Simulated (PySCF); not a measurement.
PySCF job for C₂H₉FSi₃, SMILES F[Si@H]1C[SiH2]C[SiH2]1, PBE/def2-TZVP. The structure is a stationary point at B3LYP-D3(BJ)/def2-SVP. The structure was generated by enumeration; whether it is a known compound was not checked. One conformer was computed; it need not be the lowest.

```python
import numpy as np
from pyscf import gto, scf, dft, lo
from pyscf.data import radii
from pyscf.prop.polarizability import rks as pol

mol = gto.M(
    atom='''
    F     1.66422081    1.58591515    0.84040785
    Si    1.08868737    0.76377162   -0.45652672
    C     1.21214413   -1.08549146   -0.10374962
    Si   -0.38705080   -1.65042918    0.74897003
    C    -1.77608741   -0.78770835   -0.21537632
    Si   -1.26015594    1.01247574   -0.58203247
    H     1.90856202    1.18453014   -1.62863096
    H     1.29274950   -1.61148465   -1.07322629
    H     2.11839201   -1.32697228    0.47592526
    H    -0.53662943   -3.13598549    0.74439786
    H    -0.39015970   -1.17535239    2.16449415
    H    -1.90050681   -1.31294368   -1.17914022
    H    -2.74352955   -0.84043787    0.30922908
    H    -1.74239525    1.93276484    0.48972701
    H    -1.78153921    1.49038913   -1.89744238
    ''',
    basis='def2-TZVP',
    charge=0,
    spin=0,
    max_memory=1600,
    verbose=4,
)
mf = dft.RKS(mol, xc='pbe').density_fit(auxbasis='def2-universal-jkfit')
mf.grids.level = 3
mf.conv_tol = 1e-10
mf.max_cycle = 100
mf.kernel()
mf.analyze()

dm = mf.make_rdm1()
dma, dmb = (dm[0], dm[1]) if dm.ndim == 3 else (dm / 2, dm / 2)
S, Zs, sl = mol.intor('int1e_ovlp'), mol.atom_charges(), mol.aoslice_by_atom()[:, 2:]
def atom_sum(d, blocks=sl):
    return np.array([d[p0:p1].sum() for p0, p1 in blocks])
pop = {'Mulliken': (atom_sum(np.diag(dma @ S)), atom_sum(np.diag(dmb @ S)))}
for name, c in (('lowdin', lo.orth_ao(mol, 'lowdin', pre_orth_ao=None)), ('meta_lowdin', lo.orth_ao(mol, 'meta_lowdin'))):
    c = S @ c
    pop[name] = (atom_sum(np.diag(c.T @ dma @ c)), atom_sum(np.diag(c.T @ dmb @ c)))
orbo = mf.mo_coeff[:, mf.mo_occ > 0]
c = S @ lo.vec_lowdin(lo.iao.iao(mol, orbo), S)
ref = lo.iao.reference_mol(mol).aoslice_by_atom()[:, 2:]
pop['IAO'] = (atom_sum(np.diag(c.T @ dma @ c), ref), atom_sum(np.diag(c.T @ dmb @ c), ref))
for name, (a, b) in pop.items():
    print(name, 'charges', (Zs - a - b).round(4), 'spin', (a - b).round(4))
PS, RS = (dma + dmb) @ S, (dma - dmb) @ S
mayer = np.array([[(PS[a:b, c:d] * PS[c:d, a:b].T + RS[a:b, c:d] * RS[c:d, a:b].T).sum() for c, d in sl] for a, b in sl])
c = S @ lo.orth_ao(mol, 'lowdin', pre_orth_ao=None)
wa, wb = c.T @ dma @ c, c.T @ dmb @ c
wiberg = np.array([[2 * (wa[a:b, e:f]**2 + wb[a:b, e:f]**2).sum() for e, f in sl] for a, b in sl])
for i in range(mol.natm):
    for j in range(i):
        if max(mayer[i, j], wiberg[i, j]) > 0.1:
            print(f'bond order {mol.atom_symbol(j)}{j + 1}-{mol.atom_symbol(i)}{i + 1}: Mayer {mayer[i, j]:.3f}, Wiberg (Lowdin) {wiberg[i, j]:.3f}')
# multipoles about the centre of nuclear charge
Zn = np.array([gto.charge(mol.atom_pure_symbol(i)) for i in range(mol.natm)])
O = Zn @ mol.atom_coords() / Zn.sum()
R = mol.atom_coords() - O
with mol.with_common_orig(O):
    r, rr = mol.intor('int1e_r'), mol.intor('int1e_rr').reshape(3, 3, mol.nao, mol.nao)
dip = (Zs @ R - np.einsum('xij,ij->x', r, dma + dmb)) * 2.541746473
q2 = np.einsum('a,ax,ay->xy', Zs, R, R) - np.einsum('xyij,ij->xy', rr, dma + dmb)
quad = (1.5 * q2 - 0.5 * np.trace(q2) * np.eye(3)) * 1.3450342
print('dipole / D', dip.round(4), 'traceless quadrupole (Buckingham) / D A', quad.round(4))
# charges fitted to the electrostatic potential on shells of 1.4 to 2.0 van der Waals radii
rv = radii.VDW[Zn]
leb = dft.LebedevGrid.MakeAngularGrid(50)[:, :3]
pts = np.vstack([p for s in (1.4, 1.6, 1.8, 2.0) for i in range(mol.natm) for p in [mol.atom_coord(i) + s * rv[i] * leb]
                 for p in [p[(np.linalg.norm(p[:, None] - mol.atom_coords(), axis=2) >= s * rv - 1e-6).all(1)]]])
A = 1 / np.linalg.norm(pts[:, None] - mol.atom_coords(), axis=2)
V = A @ Zs - np.hstack([np.einsum('gij,ij->g', mol.intor('int1e_grids', grids=p), dma + dmb) for p in np.array_split(pts, 40)])
n = mol.natm
esp = np.linalg.solve(np.block([[A.T @ A, np.ones((n, 1))], [np.ones((1, n)), np.zeros((1, 1))]]), np.r_[A.T @ V, mol.charge])[:n]
print('ESP charges', esp.round(4))
p = pol.Polarizability(mf)
p.max_cycle_cphf = 60
try:
    alpha = p.polarizability()
except RuntimeError as err:
    print('polarisability failed:', err)
```

It prints:

```
[...]
MO #251 energy= 8.42570246376386   occ= 0
MO #252 energy= 8.58256027133834   occ= 0
MO #253 energy= 10.8033028586424   occ= 0
MO #254 energy= 11.1147990470949   occ= 0
MO #255 energy= 11.2806556709293   occ= 0
MO #256 energy= 21.9004275847451   occ= 0
MO #257 energy= 21.9206757760328   occ= 0
MO #258 energy= 56.5091851596747   occ= 0
 ** Mulliken pop on meta-lowdin orthogonal AOs  **
 ** Mulliken pop  **
pop of  0 F 1s            1.99995
pop of  0 F 2s            1.85113
pop of  0 F 3s            0.00157
pop of  0 F 4s            0.00050
pop of  0 F 5s            0.00004
pop of  0 F 2px           1.90636
pop of  0 F 2py           1.88653
pop of  0 F 2pz           1.82423
pop of  0 F 3px           0.00328
pop of  0 F 3py           0.00218
pop of  0 F 3pz           0.00144
pop of  0 F 4px           0.00016
pop of  0 F 4py           0.00026
pop of  0 F 4pz           0.00053
pop of  0 F 3dxy          0.00081
pop of  0 F 3dyz          0.00229
pop of  0 F 3dz^2         0.00189
pop of  0 F 3dxz          0.00164
pop of  0 F 3dx2-y2       0.00064
pop of  0 F 4dxy          0.00015
pop of  0 F 4dyz          0.00042
pop of  0 F 4dz^2         0.00032
pop of  0 F 4dxz          0.00029
pop of  0 F 4dx2-y2       0.00010
pop of  0 F 4f-3          0.00001
pop of  0 F 4f-2          0.00006
pop of  0 F 4f-1          0.00007
pop of  0 F 4f+0          0.00003
pop of  0 F 4f+1          0.00004
pop of  0 F 4f+2          0.00004
pop of  0 F 4f+3          0.00001
pop of  1 Si 1s           1.99998
pop of  1 Si 2s           1.99958
pop of  1 Si 3s           1.05611
pop of  1 Si 4s           0.00462
pop of  1 Si 5s           0.00040
pop of  1 Si 2px          1.99980
pop of  1 Si 2py          1.99979
pop of  1 Si 2pz          1.99978
pop of  1 Si 3px          0.84315
pop of  1 Si 3py          0.63719
pop of  1 Si 3pz          0.57553
pop of  1 Si 4px          0.00874
pop of  1 Si 4py          0.00830
pop of  1 Si 4pz          0.01019
pop of  1 Si 5px          0.00035
pop of  1 Si 5py          0.00114
pop of  1 Si 5pz          0.00123
pop of  1 Si 6px          0.00006
pop of  1 Si 6py          0.00015
pop of  1 Si 6pz          0.00013
pop of  1 Si 3dxy         0.00532
pop of  1 Si 3dyz         0.00647
pop of  1 Si 3dz^2        0.01326
pop of  1 Si 3dxz         0.00787
pop of  1 Si 3dx2-y2      0.01204
pop of  1 Si 4dxy         0.00175
pop of  1 Si 4dyz         0.00292
pop of  1 Si 4dz^2        0.00178
pop of  1 Si 4dxz         0.00336
pop of  1 Si 4dx2-y2      0.00196
pop of  1 Si 4f-3         0.00078
pop of  1 Si 4f-2         0.00014
pop of  1 Si 4f-1         0.00045
pop of  1 Si 4f+0         0.00044
pop of  1 Si 4f+1         0.00070
pop of  1 Si 4f+2         0.00055
pop of  1 Si 4f+3         0.00027
pop of  2 C 1s            1.99985
pop of  2 C 2s            1.11704
pop of  2 C 3s            0.00111
pop of  2 C 4s            0.00341
pop of  2 C 5s            0.00032
pop of  2 C 2px           1.19149
pop of  2 C 2py           1.21555
pop of  2 C 2pz           1.15025
pop of  2 C 3px           0.00155
pop of  2 C 3py           0.00148
pop of  2 C 3pz           0.00171
pop of  2 C 4px           0.00055
pop of  2 C 4py           0.00076
pop of  2 C 4pz           0.00049
pop of  2 C 3dxy          0.00046
pop of  2 C 3dyz          0.00061
pop of  2 C 3dz^2         0.00089
pop of  2 C 3dxz          0.00066
pop of  2 C 3dx2-y2       0.00061
pop of  2 C 4dxy          0.00040
pop of  2 C 4dyz          0.00046
pop of  2 C 4dz^2         0.00019
pop of  2 C 4dxz          0.00033
pop of  2 C 4dx2-y2       0.00022
pop of  2 C 4f-3          0.00042
pop of  2 C 4f-2          0.00006
pop of  2 C 4f-1          0.00046
pop of  2 C 4f+0          0.00027
pop of  2 C 4f+1          0.00005
pop of  2 C 4f+2          0.00078
pop of  2 C 4f+3          0.00005
pop of  3 Si 1s           1.99998
pop of  3 Si 2s           1.99956
pop of  3 Si 3s           1.06221
pop of  3 Si 4s           0.00271
pop of  3 Si 5s           0.00026
pop of  3 Si 2px          1.99979
pop of  3 Si 2py          1.99978
pop of  3 Si 2pz          1.99978
pop of  3 Si 3px          0.67378
pop of  3 Si 3py          0.83256
pop of  3 Si 3pz          0.79136
pop of  3 Si 4px          0.00537
pop of  3 Si 4py          0.00585
pop of  3 Si 4pz          0.00649
pop of  3 Si 5px          0.00098
pop of  3 Si 5py          0.00062
pop of  3 Si 5pz          0.00061
pop of  3 Si 6px          0.00014
pop of  3 Si 6py          0.00010
pop of  3 Si 6pz          0.00010
pop of  3 Si 3dxy         0.00428
pop of  3 Si 3dyz         0.00449
pop of  3 Si 3dz^2        0.00590
pop of  3 Si 3dxz         0.00439
pop of  3 Si 3dx2-y2      0.00634
pop of  3 Si 4dxy         0.00094
pop of  3 Si 4dyz         0.00053
pop of  3 Si 4dz^2        0.00286
pop of  3 Si 4dxz         0.00093
pop of  3 Si 4dx2-y2      0.00321
pop of  3 Si 4f-3         0.00051
pop of  3 Si 4f-2         0.00009
pop of  3 Si 4f-1         0.00033
pop of  3 Si 4f+0         0.00061
pop of  3 Si 4f+1         0.00002
pop of  3 Si 4f+2         0.00025
pop of  3 Si 4f+3         0.00009
pop of  4 C 1s            1.99985
pop of  4 C 2s            1.11158
pop of  4 C 3s            0.00096
pop of  4 C 4s            0.00295
pop of  4 C 5s            0.00026
pop of  4 C 2px           1.18200
pop of  4 C 2py           1.19366
pop of  4 C 2pz           1.15689
pop of  4 C 3px           0.00160
pop of  4 C 3py           0.00116
pop of  4 C 3pz           0.00131
pop of  4 C 4px           0.00040
pop of  4 C 4py           0.00049
pop of  4 C 4pz           0.00043
pop of  4 C 3dxy          0.00044
pop of  4 C 3dyz          0.00029
pop of  4 C 3dz^2         0.00061
pop of  4 C 3dxz          0.00066
pop of  4 C 3dx2-y2       0.00042
pop of  4 C 4dxy          0.00023
pop of  4 C 4dyz          0.00033
pop of  4 C 4dz^2         0.00019
pop of  4 C 4dxz          0.00035
pop of  4 C 4dx2-y2       0.00033
pop of  4 C 4f-3          0.00016
pop of  4 C 4f-2          0.00017
pop of  4 C 4f-1          0.00043
pop of  4 C 4f+0          0.00025
pop of  4 C 4f+1          0.00004
pop of  4 C 4f+2          0.00061
pop of  4 C 4f+3          0.00027
pop of  5 Si 1s           1.99998
pop of  5 Si 2s           1.99956
pop of  5 Si 3s           1.12044
pop of  5 Si 4s           0.00250
pop of  5 Si 5s           0.00029
pop of  5 Si 2px          1.99978
pop of  5 Si 2py          1.99978
pop of  5 Si 2pz          1.99978
pop of  5 Si 3px          0.91346
pop of  5 Si 3py          0.74982
pop of  5 Si 3pz          0.87192
pop of  5 Si 4px          0.00562
pop of  5 Si 4py          0.00611
pop of  5 Si 4pz          0.00610
pop of  5 Si 5px          0.00033
pop of  5 Si 5py          0.00067
pop of  5 Si 5pz          0.00040
pop of  5 Si 6px          0.00004
pop of  5 Si 6py          0.00011
pop of  5 Si 6pz          0.00008
pop of  5 Si 3dxy         0.00278
pop of  5 Si 3dyz         0.00583
pop of  5 Si 3dz^2        0.00647
pop of  5 Si 3dxz         0.00167
pop of  5 Si 3dx2-y2      0.00844
pop of  5 Si 4dxy         0.00123
pop of  5 Si 4dyz         0.00226
pop of  5 Si 4dz^2        0.00104
pop of  5 Si 4dxz         0.00147
pop of  5 Si 4dx2-y2      0.00096
pop of  5 Si 4f-3         0.00023
pop of  5 Si 4f-2         0.00015
pop of  5 Si 4f-1         0.00050
pop of  5 Si 4f+0         0.00027
pop of  5 Si 4f+1         0.00057
pop of  5 Si 4f+2         0.00016
pop of  5 Si 4f+3         0.00072
pop of  6 H 1s            1.08657
pop of  6 H 2s            0.00362
pop of  6 H 3s            0.00098
pop of  6 H 2px           0.00133
pop of  6 H 2py           0.00050
pop of  6 H 2pz           0.00199
pop of  7 H 1s            0.85024
pop of  7 H 2s            0.00335
pop of  7 H 3s            0.00232
pop of  7 H 2px           0.00013
pop of  7 H 2py           0.00030
pop of  7 H 2pz           0.00040
pop of  8 H 1s            0.84475
pop of  8 H 2s            0.00391
pop of  8 H 3s            0.00250
pop of  8 H 2px           0.00036
pop of  8 H 2py           0.00016
pop of  8 H 2pz           0.00019
pop of  9 H 1s            1.07954
pop of  9 H 2s            0.00303
pop of  9 H 3s            0.00061
pop of  9 H 2px           0.00012
pop of  9 H 2py           0.00296
pop of  9 H 2pz           0.00004
pop of  10 H 1s           1.08443
pop of  10 H 2s           0.00294
pop of  10 H 3s           0.00059
pop of  10 H 2px          0.00006
pop of  10 H 2py          0.00037
pop of  10 H 2pz          0.00278
pop of  11 H 1s           0.85464
pop of  11 H 2s           0.00350
pop of  11 H 3s           0.00236
pop of  11 H 2px          0.00012
pop of  11 H 2py          0.00028
pop of  11 H 2pz          0.00038
pop of  12 H 1s           0.84955
pop of  12 H 2s           0.00357
pop of  12 H 3s           0.00246
pop of  12 H 2px          0.00038
pop of  12 H 2py          0.00018
pop of  12 H 2pz          0.00017
pop of  13 H 1s           1.05460
pop of  13 H 2s           0.00322
pop of  13 H 3s           0.00044
pop of  13 H 2px          0.00033
pop of  13 H 2py          0.00107
pop of  13 H 2pz          0.00152
pop of  14 H 1s           1.05938
pop of  14 H 2s           0.00301
pop of  14 H 3s           0.00050
pop of  14 H 2px          0.00040
pop of  14 H 2py          0.00032
pop of  14 H 2pz          0.00218
 [note: PySCF takes these on meta-Lowdin orbitals]
 ** Mulliken atomic charges  **
charge of    0F =     -0.48695
charge of    1Si =      0.79372
charge of    2C =     -0.69246
charge of    3Si =      0.58218
charge of    4C =     -0.65931
charge of    5Si =      0.28848
charge of    6H =     -0.09498
charge of    7H =      0.14325
charge of    8H =      0.14813
charge of    9H =     -0.08630
charge of   10H =     -0.09118
charge of   11H =      0.13871
charge of   12H =      0.14370
charge of   13H =     -0.06118
charge of   14H =     -0.06578
Dipole moment(X, Y, Z, Debye): -0.69015, -1.48370, -1.34707
Mulliken charges [-0.2981  0.4282 -0.4011  0.1861 -0.3906  0.0408 -0.0436  0.1299  0.1406
 -0.0241 -0.0177  0.133   0.1401 -0.0077 -0.0158] spin [0. 0. 0. 0. 0. 0. 0. 0. 0. 0. 0. 0. 0. 0. 0.]
lowdin charges [-0.0069  0.0924 -0.488   0.2375 -0.502   0.1681 -0.033   0.1594  0.1526
 -0.0255 -0.02    0.1552  0.1485 -0.0155 -0.0228] spin [0. 0. 0. 0. 0. 0. 0. 0. 0. 0. 0. 0. 0. 0. 0.]
meta_lowdin charges [-0.487   0.7937 -0.6925  0.5822 -0.6593  0.2885 -0.095   0.1433  0.1481
 -0.0863 -0.0912  0.1387  0.1437 -0.0612 -0.0658] spin [0. 0. 0. 0. 0. 0. 0. 0. 0. 0. 0. 0. 0. 0. 0.]
IAO charges [-0.5231  0.917  -0.8503  0.7311 -0.8133  0.3838 -0.1249  0.1704  0.1767
 -0.1114 -0.1169  0.1661  0.1718 -0.0859 -0.0912] spin [0. 0. 0. 0. 0. 0. 0. 0. 0. 0. 0. 0. 0. 0. 0.]
bond order F1-Si2: Mayer 1.099, Wiberg (Lowdin) 1.683
bond order Si2-C3: Mayer 0.988, Wiberg (Lowdin) 1.166
bond order Si2-Si4: Mayer 0.058, Wiberg (Lowdin) 0.212
bond order C3-Si4: Mayer 0.981, Wiberg (Lowdin) 1.154
bond order Si2-C5: Mayer 0.012, Wiberg (Lowdin) 0.108
bond order Si4-C5: Mayer 0.985, Wiberg (Lowdin) 1.160
bond order Si2-Si6: Mayer 0.944, Wiberg (Lowdin) 1.020
bond order C3-Si6: Mayer 0.019, Wiberg (Lowdin) 0.108
bond order Si4-Si6: Mayer 0.050, Wiberg (Lowdin) 0.208
bond order C5-Si6: Mayer 0.986, Wiberg (Lowdin) 1.175
bond order Si2-H7: Mayer 0.901, Wiberg (Lowdin) 0.907
bond order C3-H8: Mayer 0.903, Wiberg (Lowdin) 0.827
bond order C3-H9: Mayer 0.916, Wiberg (Lowdin) 0.844
bond order Si4-H10: Mayer 0.938, Wiberg (Lowdin) 0.913
bond order Si4-H11: Mayer 0.949, Wiberg (Lowdin) 0.911
bond order C5-H12: Mayer 0.912, Wiberg (Lowdin) 0.836
bond order C5-H13: Mayer 0.922, Wiberg (Lowdin) 0.850
bond order Si6-H14: Mayer 0.936, Wiberg (Lowdin) 0.919
bond order Si6-H15: Mayer 0.926, Wiberg (Lowdin) 0.924
dipole / D [-0.6901 -1.4837 -1.3471] traceless quadrupole (Buckingham) / D A [[ 2.2432 -2.9063 -1.9896]
 [-2.9063 -2.4759 -0.0714]
 [-1.9896 -0.0714  0.2327]]
ESP charges [-0.273   0.4663 -0.395   0.3349 -0.3558  0.1136 -0.1093  0.1198  0.1349
 -0.1105 -0.0754  0.1305  0.1232 -0.0398 -0.0645]
Isotropic polarizability 103.542753471
Polarizability anisotropy 18.128016414
```

The run converged. The polarizabilities are in bohr³. The printed anisotropy is formed from the diagonal elements of the tensor alone, so it depends on the molecule's orientation; here the yz element is large (−11.6 bohr³), and the rotation-invariant anisotropy is considerably larger than the printed value.
